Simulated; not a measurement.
All-electron atom: Am VI in [Rn] 5f4 (the NIST ground configuration).

Method: scalar-relativistic Kohn-Sham, PBEsol, spin-polarised, spherical densities, finite nucleus; open shells are filled with parallel spins first (spin-orbit coupling, left out, can overturn this in heavy ions); Fermi nuclear charge, rms radius 5.9048 fm; computed with a radial shooting solver on a logarithmic mesh with Libxc functionals.

Energy parts (hartree):
total: -30354.1433
kinetic: 36139.5241
electron-nucleus: -77046.5639
Hartree: 11043.6859
exchange-correlation: -490.7894

Orbitals (lengths in bohr, moments of r in powers of bohr; <r^-3> diverges for s and p1/2; r(90%) holds 90 % of the orbital's charge):
| orbital | occ. | eigenvalue (hartree) | r(90%) | <r^4> | <r^-3> |
|---|---|---|---|---|---|
| 1s down | 1 | -4609.209 | 0.0242 | 1.651e-07 | - |
| 1s up | 1 | -4609.209 | 0.0242 | 1.651e-07 | - |
| 2s up | 1 | -874.5180 | 0.0854 | 0.00002224 | - |
| 2s down | 1 | -874.5172 | 0.0854 | 0.00002224 | - |
| 2p up | 3 | -719.1993 | 0.0840 | 0.00002090 | 54480 |
| 2p down | 3 | -719.1986 | 0.0840 | 0.00002090 | 54480 |
| 3s up | 1 | -224.8507 | 0.207 | 0.0007829 | - |
| 3s down | 1 | -224.8316 | 0.207 | 0.0007828 | - |
| 3p up | 3 | -182.0475 | 0.218 | 0.0009556 | 13380 |
| 3p down | 3 | -182.0276 | 0.218 | 0.0009555 | 13380 |
| 3d up | 5 | -146.5805 | 0.206 | 0.0007408 | 1444 |
| 3d down | 5 | -146.5647 | 0.206 | 0.0007407 | 1444 |
| 4s up | 1 | -60.06618 | 0.435 | 0.01555 | - |
| 4s down | 1 | -60.05332 | 0.435 | 0.01555 | - |
| 4p up | 3 | -46.09075 | 0.475 | 0.02192 | 3581 |
| 4p down | 3 | -46.07957 | 0.474 | 0.02191 | 3580 |
| 4d up | 5 | -32.61750 | 0.503 | 0.02726 | 354.5 |
| 4d down | 5 | -32.60512 | 0.503 | 0.02723 | 354.4 |
| 4f up | 7 | -18.57242 | 0.515 | 0.02973 | 80.38 |
| 4f down | 7 | -18.55351 | 0.515 | 0.02965 | 80.38 |
| 5s up | 1 | -15.32018 | 0.882 | 0.2672 | - |
| 5s down | 1 | -15.25806 | 0.880 | 0.2653 | - |
| 5p up | 3 | -10.91544 | 1.00 | 0.4406 | 884.3 |
| 5p down | 3 | -10.83562 | 0.999 | 0.4372 | 890.4 |
| 5d up | 5 | -6.42333 | 1.18 | 0.8514 | 73.07 |
| 5d down | 5 | -6.32800 | 1.18 | 0.8481 | 73.65 |
| 6s up | 1 | -3.99898 | 1.87 | 5.329 | - |
| 6s down | 1 | -3.91174 | 1.88 | 5.481 | - |
| 6p up | 3 | -2.83605 | 2.23 | 10.86 | 171.9 |
| 6p down | 3 | -2.77118 | 2.26 | 11.31 | 166.1 |
| 5f up | 4 | -2.28791 | 1.74 | 3.979 | 9.216 |
| 5f down | 0 | -2.19131 | 1.77 | 4.243 | 9.127 |
| 6d up | 0 | -1.70130 | 2.97 | 33.13 | 10.80 |
| 6d down | 0 | -1.66522 | 3.01 | 35.02 | 10.27 |
| 7s up | 0 | -1.53415 | 3.77 | 89.82 | - |
| 7s down | 0 | -1.51316 | 3.81 | 93.18 | - |

The highest occupied level is 5f up at -62.257 eV. The spin density at the nucleus is -11.60 e/bohr^3 (1s 0.05, 2s -2.10, 3s -13.00, 4s 11.48, 5s -51.70, 6s 43.67). Summed over all electrons, <r^2> = 43.02 bohr^2, which gives a Langevin (diamagnetic) susceptibility term of -34.1 x 10^-6 cm^3/mol. For comparison, the ionisation energy in NIST's Atomic Spectra Database is 68 eV (theoretical). In exact Kohn-Sham theory the highest level is minus the ionisation energy, but local and semilocal functionals leave it too shallow, through self-interaction and a potential that decays too fast; potentials with the right tail come closer.

Timing: the calculation behind this took 0.32 s (wall time) on one thread (processor not recorded).
